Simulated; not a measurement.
Reactions of AlH6NSiTe (`N[SiH2][AlH][TeH]`).

Isolated molecules relaxed with PBE0-D4/def2-TZVP; ΔE leaves out vibrations. CCSD(T)/CBS adds triple-zeta CCSD(T) − MP2 to the extrapolated MP2 energy (def2 sets, frozen cores). This one scheme is used for every species, atoms too. No spin–orbit coupling; open shells (•) take unrestricted orbitals. Spin–orbit coupling would lower the free atoms: a little for Al, Si; strongly for Te. def2 core potentials past Kr. Bonds to Te are less sure, by a few kJ/mol each and by 10 to 20 or more in all where they break to atoms, as the def2 sets lack core-valence functions. One conformer a species, not always the lowest. Close contacts that the SMILES don't draw, and that count in the energies: H···Al 2.00 Å in `N[SiH2][AlH][S][SiH3]`.

Problem. Order these by ΔE at CCSD(T)/CBS, lowest first. (An estimate is asked.)
A. `N[SiH2][AlH][TeH]` + `[SiH3]S` → `N[SiH2][AlH][S][SiH3]` + H₂Te
B. `N[SiH2][AlH][TeH]` + ethane → `C[CH2][AlH][TeH]` + `N[SiH3]`
C. `N[SiH2][AlH][TeH]` + `C#CC` → `C#CC[TeH]` + `N[SiH2][AlH2]`
D. `N[SiH2][AlH][TeH]` → Al• + 6 H• + N• + Si• + Te•

Solution. A (-0.05 eV), B (+0.04 eV), C (+1.76 eV), D (+29.57 eV).

Largest T1 diagnostic: 0.018, for Al•.

Wall-clock times of runs on species here (3 to 13 atoms): PBE0-D4/def2-TZVP relaxation (10 runs), 1.4 s to 1.8 min each; PBE0-D4/def2-TZVP vibrational analysis (7 runs), 1.5 s to 1.9 min each. They ran on 2 to 4 threads of various AMD EPYC, Arm Neoverse and Intel Xeon processors (where recorded). Some hosts were shared, and the program was a development build.
